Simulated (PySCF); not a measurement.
Numbering as in the mapped SMILES `[OH:1][c:2]1[cH:3][nH:4][c:5]2[cH:6][cH:7][s:8][c:9]12`; H(Xn) means a hydrogen on atom n.

Geometry: GFN2-xTB; GIAO shifts from PySCF, gas phase, non-relativistic, averaged over equivalent atoms.

At LC-wPBE/MINI (54 basis functions, 11 s wall time on 1 thread of an Arm Neoverse V1, shared host):
```csv
atoms,δ (ppm)
O1,72.9
C7,124.9
C2,118.2
C5,114.6
C9,107.8
C6,102.4
C3,101.3
N4,112.0
H(N4),7.70
H(C7),7.63
H(C6),7.13
H(C3),6.90
H(O1),3.85
```

Chemical shifts δ = σref − σ; 17O (σ = 381.03 ppm) against H2O; 13C (σ = 231.19 ppm) and 1H (σ = 30.86 ppm) against TMS; 15N (σ = 304.78 ppm) against NH3, all at this level.

Estimate the result of repeating the calculation with PW91/def2-SVP.

Answers


```
atoms  δ at PW91/def2-SVP  change
   O1                84.8   +11.9
   C7               118.0    -6.9
   C2               132.7   +14.5
   C5               127.1   +12.5
   C9               114.5    +6.7
   C6               102.4    +0.0
   C3                96.7    -4.6
   N4               125.2   +13.2
H(N4)                6.69   -1.01
H(C7)                6.28   -1.35
H(C6)                6.31   -0.82
H(C3)                5.99   -0.91
H(O1)                2.98   -0.87
```

Referencing at the same level of theory: H2O for 17O (342.96 ppm); 13C (191.33 ppm), 1H (31.69 ppm) against TMS; 15N (269.93 ppm) vs NH3.

The largest change is at C2 (aromatic carbon bearing oxygen). Cost: 155 basis functions, 54 s wall time on 1 thread of an Arm Neoverse V1, shared host. The order of the carbon signals changes between the two levels.

Experimental scales use liquid or dissolved standards, which lie at an offset from isolated NH3 (liquid NH3: subtract about 20 ppm) and H2O (liquid H2O: subtract about 36 ppm).
